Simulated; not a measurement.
PBE against CCSD(T) for [FGe]+. Each level is taken at its own relaxed geometries (where no basis is named, def2-TZVP; correlated levels with the program's default frozen cores; DFT functionals carry a dispersion term only where D3 is named; B3LYP without a tag has the VWN-RPA local term).

The structure compared is the lowest at CCSD(T) among those that both levels reach and that pass the checks made (modes over 15 cm⁻¹, clear bonding, no singlet with degenerate open orbitals and, where defined, T1 under 0.022 for singlets or 0.03 for open shells and <S²> within 0.1 of the pure value). Its geometry at CCSD(T):

```xyz
2

F      0.0668    -0.0303    -0.8336
Ge    -0.0668     0.0303     0.8336
```
Charge +1, spin multiplicity 1.

```tsv
quantity	B3LYP/6-31G*	LDA/6-31G*	PBE	r2SCAN	r2SCANh	CAM-B3LYP	MP2	CCSD(T)	PBE − CCSD(T)
mean F–Ge bond of the singlet (Å)	1.694	1.684	1.700	1.677	1.671	1.675	1.674	1.674	+0.027
highest mode of the singlet (cm⁻¹)	793	798	767	811	824	819	823	821	-54
```

Singlets are restricted at MP2, CCSD(T). Singlets are unrestricted at B3LYP/6-31G*, LDA/6-31G*, PBE, r2SCAN, r2SCANh, CAM-B3LYP. CCSD(T) started from a stationary point reached with r2SCANh/def2-TZVP; MP2 started from a stationary point reached with r2SCANh/def2-TZVP. Multiplicity 3 is left out (unconverged or unlike at the two levels, or too high above the lowest end found). 

CCSD(T) is a level with limits of its own, so these are differences from it and not errors. Atoms up to krypton are treated without relativity. Differences are taken before rounding.
Bonds are judged by distance (1.2 times the sum of covalent radii, 1.32 for bridging hydrogen, 1.5 where pieces are held stiffly; atoms across a flat four-ring of two O, N, S or halogen bridges, and doubly bridged s-block atoms, are not joined).
